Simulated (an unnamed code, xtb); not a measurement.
**Two isomers of C4H7F3Si**

We compare a, `C=C(C[SiH3])C(F)(F)F`, a singlet, with b, `C=C[SiH2]CC(F)(F)F`, a singlet. Both are isolated molecules in the gas phase, relaxed with B3LYP-D3(BJ)/def2-SVP; each stands in its lowest conformer found.

**Question.** Estimate which is lower in electronic energy at CCSD(T)/def2-SVP + ΔMP2/def2-TZVPP, and by roughly how much.

**Answer.** The CCSD(T)/def2-SVP + ΔMP2/def2-TZVPP calculation puts structure b lower, by 7.9 kcal/mol.

The same difference at several levels:

```csv
level,geometry,E(b) − E(a) (kcal/mol),departure from the last row (kcal/mol),"job, with rough time for the two"
GFN2-xTB,GFN2-xTB,+7.6,+15.5,optimisation
HF/STO-3G,GFN2-xTB,−7.5,+0.4,"single point, 0.44 s"
r2SCAN-D4/def2-SVP,GFN2-xTB,−5.6,+2.3,"single point, 4.6 s"
B3LYP-D3(BJ)/def2-SVP,B3LYP-D3(BJ)/def2-SVP,−5.0,+2.9,"optimisation, 85 s"
HF/def2-SVP,B3LYP-D3(BJ)/def2-SVP,−7.7,+0.2,part of the CCSD(T) run
MP2/def2-SVP,B3LYP-D3(BJ)/def2-SVP,−4.5,+3.4,part of the CCSD(T) run
CCSD(T)/def2-SVP,B3LYP-D3(BJ)/def2-SVP,−4.5,+3.4,single point
CCSD(T)/def2-SVP + ΔMP2/def2-TZVPP,B3LYP-D3(BJ)/def2-SVP,−7.9,,"single point, 2.1 min"
```

As drawn, b has 1 C–Si, 1 C–H in place of 1 C–C, 1 Si–H.

GFN2-xTB puts the two in the other order. The largest departure from CCSD(T)/def2-SVP + ΔMP2/def2-TZVPP is that of GFN2-xTB, 15.5 kcal/mol. The last row adds to CCSD(T) the change of the MP2 difference between the two basis sets, here −3.4 kcal/mol, a large step that makes the value less sure.

With thermal terms from frequencies at re-optimised GFN2-xTB minima (ideal gas, soft modes damped towards free rotors, one conformer each, 298.15 K, 1 atm): on the last row, ΔE + ΔZPE = −6.9, ΔH = −6.7, ΔG = −7.3 kcal/mol.

The correlated steps freeze 12 core orbitals. Run with the unnamed code, xtb 6.7.1; the last row on 4 threads of Arm Neoverse V1 on a shared host.

Wall-clock times with 15 atoms in the input: unnamed code (10 runs), 0.22 to 52 s each. They ran on 4 threads of Arm Neoverse V1. Each time covers all that its run computed. The machines were shared with other jobs. The unnamed code was a development build.
